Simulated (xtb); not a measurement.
H₂Al₂F₄O₂, singlet, from a rough starting geometry (GFN-xTB shapes and energies of metal compounds can be far from the true ones); xtb with GFN2-xTB.

The xtb input:
```
$ xtb mol.xyz --gfn 2 --opt vtight --json

# file mol.xyz
10

Al     1.31218456     0.17057042     0.02308613
Al    -1.33902368    -0.14675887     0.03876082
O     -0.16586235     1.20678338    -0.05044055
H     -0.25509435     2.15783883    -0.01189231
F      2.08818447     0.24421302     1.47528406
F      2.12942380     0.20219765    -1.42444329
O      0.15386207    -1.18406203    -0.03095103
H      0.27420503    -2.14771408     0.00089158
F     -2.08560723    -0.27001709     1.45618790
F     -2.10493526    -0.17716177    -1.35130465
```

Output, abridged:

```
   ID    Z sym.   atoms
    1   13 Al     1, 2
    2    8 O      3, 7
    3    1 H      4, 8
    4    9 F      5, 6, 9, 10

           -------------------------------------------------
          |                Calculation Setup                |
           -------------------------------------------------

           -------------------------------------------------
          |                 G F N 2 - x T B                 |
           -------------------------------------------------

          ...................................................
          :                      SETUP                      :
          :.................................................:
          :  # basis functions                  46          :
          :  # atomic orbitals                  44          :
          :  # shells                           20          :
          :  # electrons                        48          :
          :  max. iterations                   250          :
          :  Hamiltonian                  GFN2-xTB          :
          :  restarted?                      false          :
          :  GBSA solvation                  false          :
          :  PC potential                    false          :
          :  electronic temp.          300.0000000     K    :
          :  accuracy                    1.0000000          :
          :  -> integral cutoff          0.2500000E+02      :
          :  -> integral neglect         0.1000000E-07      :
          :  -> SCF convergence          0.1000000E-05 Eh   :
          :  -> wf. convergence          0.1000000E-03 e    :
          :  Broyden damping             0.4000000          :
          :  net charge                          0          :
          :  unpaired electrons                  0          :
          ...................................................

 iter      E             dE          RMSdq      gap      omega  full diag
   1    -30.7864103 -0.307864E+02  0.157E+01    9.41       0.0  T
   2    -30.8544070 -0.679967E-01  0.102E+01    8.35       1.0  T
   3    -30.8490583  0.534867E-02  0.366E+00    6.48       1.0  T
   4    -30.8652695 -0.162112E-01  0.183E+00    7.84       1.0  T
   5    -30.8789690 -0.136995E-01  0.503E-01    7.31       1.0  T
   6    -30.8789402  0.288025E-04  0.334E-01    7.35       1.0  T
   7    -30.8790603 -0.120106E-03  0.171E-01    7.34       1.0  T
   8    -30.8791101 -0.497641E-04  0.346E-02    7.32       1.0  T
   9    -30.8791093  0.854327E-06  0.209E-02    7.32       1.5  T
  10    -30.8791103 -0.101225E-05  0.318E-03    7.32       9.9  T
  11    -30.8791103 -0.661670E-08  0.506E-04    7.32      62.5  T
  12    -30.8791103 -0.728985E-09  0.116E-04    7.32     271.5  T

   *** convergence criteria satisfied after 12 iterations ***

         :::::::::::::::::::::::::::::::::::::::::::::::::::::
         ::                     SUMMARY                     ::
         :::::::::::::::::::::::::::::::::::::::::::::::::::::
         :: total energy             -30.756753029428 Eh    ::
         :: gradient norm              0.052840700543 Eh/a0 ::
         :: HOMO-LUMO gap              7.317471126266 eV    ::
         ::.................................................::
         :: SCC energy               -30.879101980533 Eh    ::
         :: -> isotropic ES            0.180119000816 Eh    ::
         :: -> anisotropic ES          0.010145780550 Eh    ::
         :: -> anisotropic XC         -0.001182564091 Eh    ::
         :: -> dispersion             -0.005780649676 Eh    ::
         :: repulsion energy           0.122348951105 Eh    ::
         :: add. restraining           0.000000000000 Eh    ::
         :: total charge              -0.000000000000 e     ::
         :::::::::::::::::::::::::::::::::::::::::::::::::::::

      -----------------------------------------------------------
     |                   =====================                   |
     |                        A N C O P T                        |
     |                   =====================                   |
     |               Approximate Normal Coordinate               |
     |                Rational Function Optimizer                |
      -----------------------------------------------------------
      -----------------------------------------------------------
     |                   =====================                   |
     |                        A N C O P T                        |
     |                   =====================                   |
     |               Approximate Normal Coordinate               |
     |                Rational Function Optimizer                |
      -----------------------------------------------------------

          ...................................................
          :                      SETUP                      :
          :.................................................:
          :   optimization level         verytight          :
          :   max. optcycles                   200          :
          :   ANC micro-cycles                  20          :
          :   degrees of freedom                24          :
          :.................................................:
          :   RF solver                   davidson          :
          :   write xtbopt.log                true          :
          :   linear?                        false          :
          :   energy convergence         0.1000000E-06 Eh   :
          :   grad. convergence          0.2000000E-03 Eh/α :
          :   maxmium RF displ.          1.0000000          :
          :   Hlow (freq-cutoff)         0.1000000E-01      :
          :   Hmax (freq-cutoff)         5.0000000          :
          :   S6 in model hess.         20.0000000          :
          ...................................................

generating ANC from exact Hessian ...
Using Lindh-Hessian (1995)
 Shifting diagonal of input Hessian by    4.9874579564996423E-003
[...]
 * total energy  :   -30.7589598 Eh     change       -0.2206813E-02 Eh
 * total energy  :   -30.7601341 Eh     change       -0.1174287E-02 Eh
 * total energy  :   -30.7601975 Eh     change       -0.6333425E-04 Eh
 * total energy  :   -30.7602210 Eh     change       -0.2353054E-04 Eh
 * total energy  :   -30.7602363 Eh     change       -0.1532347E-04 Eh
 * total energy  :   -30.7602413 Eh     change       -0.4976033E-05 Eh
 * total energy  :   -30.7602446 Eh     change       -0.3308781E-05 Eh
 * total energy  :   -30.7602458 Eh     change       -0.1230427E-05 Eh
 * total energy  :   -30.7602466 Eh     change       -0.7394716E-06 Eh
 * total energy  :   -30.7602467 Eh     change       -0.1730685E-06 Eh
 * total energy  :   -30.7602469 Eh     change       -0.1129917E-06 Eh
 * total energy  :   -30.7602469 Eh     change       -0.5712404E-07 Eh
   *** GEOMETRY OPTIMIZATION CONVERGED AFTER 13 ITERATIONS ***
         :: total energy             -30.760246915198 Eh    ::
[...]
         :: gradient norm              0.000042185268 Eh/a0 ::
         :: HOMO-LUMO gap              7.421866488861 eV    ::
         ::.................................................::
         :: SCC energy               -30.877278981069 Eh    ::
         :: -> isotropic ES            0.180110747532 Eh    ::
         :: -> anisotropic ES          0.010180954921 Eh    ::
         :: -> anisotropic XC         -0.001291212709 Eh    ::
         :: -> dispersion             -0.005773822861 Eh    ::
         :: repulsion energy           0.117032065871 Eh    ::
         :: add. restraining           0.000000000000 Eh    ::
         :: total charge              -0.000000000000 e     ::
         :::::::::::::::::::::::::::::::::::::::::::::::::::::

           -------------------------------------------------
          |                Property Printout                |
           -------------------------------------------------

    * Orbital Energies and Occupations

         #    Occupation            Energy/Eh            Energy/eV
      -------------------------------------------------------------
         1        2.0000           -0.8156104             -22.1939
       ...           ...                  ...                  ...
        12        2.0000           -0.5576633             -15.1748
        13        2.0000           -0.5236889             -14.2503
        14        2.0000           -0.5151954             -14.0192
        15        2.0000           -0.5118567             -13.9283
        16        2.0000           -0.5109719             -13.9043
        17        2.0000           -0.5062450             -13.7756
        18        2.0000           -0.5055600             -13.7570
        19        2.0000           -0.5050738             -13.7438
        20        2.0000           -0.5044567             -13.7270
        21        2.0000           -0.5025049             -13.6739
        22        2.0000           -0.5001988             -13.6111
        23        2.0000           -0.4977068             -13.5433
        24        2.0000           -0.4972126             -13.5298 (HOMO)
        25                         -0.2244640              -6.1080 (LUMO)
        26                         -0.1268531              -3.4518
        27                         -0.1045406              -2.8447
        28                         -0.0748387              -2.0365
        29                         -0.0724685              -1.9720
        30                         -0.0613065              -1.6682
        31                          0.0172060               0.4682
        32                          0.0529855               1.4418
        33                          0.0660733               1.7979
        34                          0.0938063               2.5526
        35                          0.1032223               2.8088
       ...                                ...                  ...
        44                          1.4157469              38.5244
      -------------------------------------------------------------
                  HL-Gap            0.2727486 Eh            7.4219 eV
             Fermi-level           -0.3608383 Eh           -9.8189 eV

     #   Z          covCN         q      C6AA      α(0)
     1  13 Al       3.682     0.586    88.732    19.195
     2  13 Al       3.682     0.586    88.732    19.195
     3   8 O        2.266    -0.356    19.953     6.033
     4   1 H        0.806     0.348     0.593     1.209
     5   9 F        0.672    -0.289    12.217     4.126
     6   9 F        0.672    -0.289    12.217     4.126
     7   8 O        2.266    -0.356    19.953     6.033
     8   1 H        0.806     0.348     0.593     1.209
     9   9 F        0.672    -0.289    12.217     4.126
    10   9 F        0.672    -0.289    12.216     4.126

 Mol. C6AA /au·bohr⁶  :       1757.694858
 Mol. C8AA /au·bohr⁸  :      78072.683072
 Mol. α(0) /au        :         69.378596

Wiberg/Mayer (AO) data.
largest (>0.10) Wiberg bond orders for each atom

 ---------------------------------------------------------------------------
     #   Z sym  total        # sym  WBO       # sym  WBO       # sym  WBO
 ---------------------------------------------------------------------------
     1  13 Al   3.893 --     6 F    1.149     5 F    1.148     3 O    0.755
                             7 O    0.755
     2  13 Al   3.893 --    10 F    1.149     9 F    1.148     7 O    0.755
                             3 O    0.754
     3   8 O    2.488 --     4 H    0.843     1 Al   0.755     2 Al   0.754
     4   1 H    0.879 --     3 O    0.843
     5   9 F    1.243 --     1 Al   1.148
     6   9 F    1.243 --     1 Al   1.149
     7   8 O    2.488 --     8 H    0.843     2 Al   0.755     1 Al   0.755
     8   1 H    0.879 --     7 O    0.843
     9   9 F    1.243 --     2 Al   1.148
    10   9 F    1.243 --     2 Al   1.149
 ---------------------------------------------------------------------------

Topologies differ in total number of bonds
Writing topology from bond orders to xtbtopo.mol

molecular dipole:
                 x           y           z       tot (Debye)
 q only:       -0.000      -0.000       0.001
   full:       -0.000      -0.000       0.002       0.004
molecular quadrupole (traceless):
                xx          xy          yy          xz          yz          zz
 q only:      -10.369      -3.228      17.403       0.009       0.023      -7.034
  q+dip:      -14.632      -4.163      21.186       0.025       0.027      -6.554
   full:      -11.649      -4.141      23.991      -0.005       0.032     -12.342

optimized geometry written to: xtbopt.xyz

           -------------------------------------------------
          | TOTAL ENERGY              -30.760246915198 Eh   |
          | GRADIENT NORM               0.000042185268 Eh/α |
          | HOMO-LUMO GAP               7.421866488861 eV   |
           -------------------------------------------------

normal termination of xtb
```
